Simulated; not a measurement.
Geometry (Å), basis def2-TZVPD:
```xyz
2

Sn     0.00000     0.00000    -0.28455
O      0.00000     0.00000     1.77842
```

Output of a run of the program:

```
Functional definition: wB97X
integrals: 0.03 GiB planned
633 factors; their error is unknown
integrals: 0.07 GiB planned
175 factors; integrals over basis functions are off by at most 1.8e-5 eV
mean field: 0.43 GiB planned
mean field evaluation 1: about -7878.5761 eV, gradient 1.6e1 eV
mean field evaluation 2: about -7877.0700 eV, gradient 2.8e1 eV
mean field evaluation 4: about -7879.6286 eV, gradient 9.5e-1 eV
mean field evaluation 8: about -7879.6342 eV, gradient 1.0e-1 eV
mean field evaluation 16: about -7879.6881 eV, gradient 6.9e-3 eV
mean field evaluation 32: about -7879.6293 eV, gradient 1.4e0 eV
mean field -7879.68809854 eV, -289.5731965767 hartree, gradient 3.5e-5 eV, S^2 0.759913; 2 other end points of the search recorded, 0 dependent functions left out
reference -7879.68807668 eV, -289.5731957736 hartree; 16, 15 occupied and 80, 81 virtual orbitals, 633 factors
Total energy: -7879.68807668 eV, -289.5731957736 hartree
```

### Question
Write an input that produces this run.

### Answer
Several could match; the one computed here: 
Input:
```yaml
crystal:
  periodic: [false, false, false]
  atoms:
    - {symbol: Sn, position_ang: [-0.00000000, -0.00000000, -0.28454779]}
    - {symbol: O, position_ang: [0.00000000, 0.00000000, 1.77842369]}
basis:
  gaussian:
    orbitals: def2-TZVPD
hamiltonian:
  xc: {name: wB97X}
total_charge: -1
magnetization: {spin_polarized: true, initial_magnetization: 1}
```

This state (charge -1, doublet) is run at the relaxed geometry of the species with charge 0 and multiplicity 3.
